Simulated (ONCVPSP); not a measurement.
# scandium (Sc) ONCV: all-electron and pseudo phase curves

scandium (Sc), optimised norm-conserving Vanderbilt (ONCV), made with ONCVPSP 4.0.1 (PBE, fully relativistic). Core [Ne], reference 3s2 3p6 3d1 4s2. Waves: 3s+4s: rc 1.50 bohr, ncon 5, nbas 9, qcut 8.1 1/bohr, 2 projectors; 3p: rc 1.40 bohr, ncon 4, nbas 7, qcut 7.9 1/bohr, 2 projectors, debl 3.4 Ha; 3d: rc 2.75 bohr, ncon 4, nbas 9, qcut 5.3 1/bohr, 2 projectors, debl 1 Ha. Local part: polynomial inside 1.35 bohr (lpopt 5, dvloc0 0 Ha). Core correction: polynomial model core, fcfact 0.4.

Open shells are filled in proportion to 2j + 1.

The phase is arctan(r·R′/R) of the radial function R(r), unwrapped; energies in Ha, scanned from -4 to 5 Ha. A pole is an energy at which the radial function vanishes at the test radius. The pseudo phase is shifted by a multiple of π to meet the all-electron one at the reference energy, and phase errors are pseudo minus all-electron; the curves can meet again beyond the range given. Levels narrower than the energy grid can be missing from the lists of poles.

```csv
channel,radius (bohr),reference energy (Ha),"poles, all-electron","poles, pseudo",unbroken range about the reference energy with phases within 0.05 rad,phase error 1 Ha above the reference energy (rad)
s,1.52,-0.15,-1.11,-1.11,the whole range,-0.000
p3/2,1.42,-1.23,0.28,0.28,the whole range,+0.000
p1/2,1.42,-1.25,0.23,0.23,the whole range,+0.000
d5/2,2.79,-0.12,"0.02, 2.06","0.02, 2.08",below 2.9,+0.000
d3/2,2.79,-0.12,"0.02, 2.06","0.02, 2.08",below 2.9,+0.000
```

Phases in the p1/2 channel:

| E (Ha) | all-electron | pseudo |
| --- | --- | --- |
| -3.98 | 1.066 | 1.066 |
| -3.74 | 1.017 | 1.018 |
| -3.50 | 0.954 | 0.955 |
| -3.26 | 0.871 | 0.872 |
| -3.02 | 0.758 | 0.758 |
| -2.78 | 0.597 | 0.598 |
| -2.54 | 0.365 | 0.366 |
| -2.30 | 0.047 | 0.047 |
| -2.06 | -0.327 | -0.327 |
| -1.82 | -0.670 | -0.670 |
| -1.58 | -0.929 | -0.929 |
| -1.34 | -1.111 | -1.111 |
| -1.10 | -1.240 | -1.240 |
| -0.86 | -1.334 | -1.334 |
| -0.62 | -1.406 | -1.405 |
| -0.38 | -1.463 | -1.463 |
| -0.14 | -1.510 | -1.510 |
| 0.10 | -1.551 | -1.550 |
| 0.34 | -1.586 | -1.586 |
| 0.58 | -1.619 | -1.619 |
| 0.82 | -1.650 | -1.650 |
| 1.06 | -1.680 | -1.680 |
| 1.30 | -1.710 | -1.709 |
| 1.54 | -1.740 | -1.740 |
| 1.78 | -1.772 | -1.772 |
| 2.02 | -1.807 | -1.807 |
| 2.26 | -1.846 | -1.846 |
| 2.50 | -1.891 | -1.891 |
| 2.74 | -1.944 | -1.944 |
| 2.98 | -2.008 | -2.008 |
| 3.22 | -2.090 | -2.090 |
| 3.46 | -2.196 | -2.196 |
| 3.70 | -2.339 | -2.338 |
| 3.94 | -2.535 | -2.532 |
| 4.18 | -2.797 | -2.792 |
| 4.42 | -3.117 | -3.107 |
| 4.66 | -3.442 | -3.430 |
| 4.90 | -3.717 | -3.705 |

Run time: the ONCVPSP run behind this took 4.1 s of wall time on one thread (processor not recorded).
